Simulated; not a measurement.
Cu(AsMe3)(CN) (C₄H₉AsCuN). The state is a singlet with charge 0. Geometry r2SCAN-D4/def2-SVP.

```xyz
16

Cu    2.130   -0.781    0.299
As    0.011   -0.007    0.002
C    -1.270   -1.239   -0.790
C    -0.943    0.565    1.600
C    -0.193    1.552   -1.146
H    -2.256   -0.760   -0.887
H    -1.355   -2.133   -0.156
H    -0.912   -1.548   -1.783
H    -1.020   -0.280    2.299
H    -0.380    1.373    2.089
H    -1.950    0.922    1.339
H     0.389    2.387   -0.732
H     0.195    1.319   -2.148
H    -1.253    1.840   -1.219
C     3.858   -1.407    0.540
N     4.950   -1.802    0.692
```

The 6-31G sets use Cartesian d functions. LC-ωPBE has ω = 0.4 bohr⁻¹. B3LYP takes the VWN-RPA correlation.

Estimate the orbital energies around the gap (eV) with r2SCAN-D4/def2-TZVP, B3LYP-D4/6-31G, PBE0-D4/def2-TZVP, LC-ωPBE/def2-TZVP, ωB97M-V/def2-TZVP.


```csv
orbital,r2SCAN-D4/def2-TZVP,B3LYP-D4/6-31G,PBE0-D4/def2-TZVP,LC-ωPBE/def2-TZVP,ωB97M-V/def2-TZVP
HOMO−13,-11.22,-12.03,-12.39,-15.37,-14.80
HOMO−12,-10.91,-11.72,-12.07,-15.02,-14.48
HOMO−11,-10.79,-11.17,-11.95,-14.98,-14.46
HOMO−10,-9.33,-9.98,-10.34,-13.09,-12.58
HOMO−9,-9.33,-9.98,-10.34,-13.09,-12.58
HOMO−8,-8.35,-8.85,-9.40,-12.20,-11.81
HOMO−7,-7.38,-7.91,-8.84,-11.73,-11.45
HOMO−6,-7.38,-7.91,-8.84,-11.73,-11.45
HOMO−5,-7.05,-7.58,-8.32,-11.06,-10.96
HOMO−4,-6.38,-6.29,-8.32,-11.06,-10.96
HOMO−3,-6.38,-6.29,-8.20,-10.99,-10.54
HOMO−2,-6.25,-6.10,-7.52,-10.28,-9.90
HOMO−1,-6.25,-6.05,-7.52,-10.28,-9.90
HOMO,-5.91,-6.05,-7.25,-10.06,-9.80
LUMO,-1.23,-0.85,-0.58,1.52,1.09
LUMO+1,-1.23,-0.85,-0.58,1.52,1.18
LUMO+2,-0.23,0.35,-0.05,1.77,1.18
LUMO+3,0.46,1.47,0.79,2.81,2.16
LUMO+4,0.98,1.55,1.28,3.38,2.86
LUMO+5,0.98,1.55,1.59,3.80,3.29
```

Run times: 5 timed runs behind this (inputs of 16 atoms) took 3.3 to 5.5 s of wall time each (median 3.7 s), on 2 threads of AMD EPYC 7R13, plus one NVIDIA H100 GPU for 4 of the runs. Among them: LC-wPBE/def2-TZVP single point, 3.3 s on one NVIDIA H100 GPU, with 2 threads; B3LYP-D4/6-31G single point, 5.5 s on 2 threads. The times give a sense of scale, and aren't a controlled comparison. The hosts and some GPUs were shared, so the times are rough. The program was a development build.
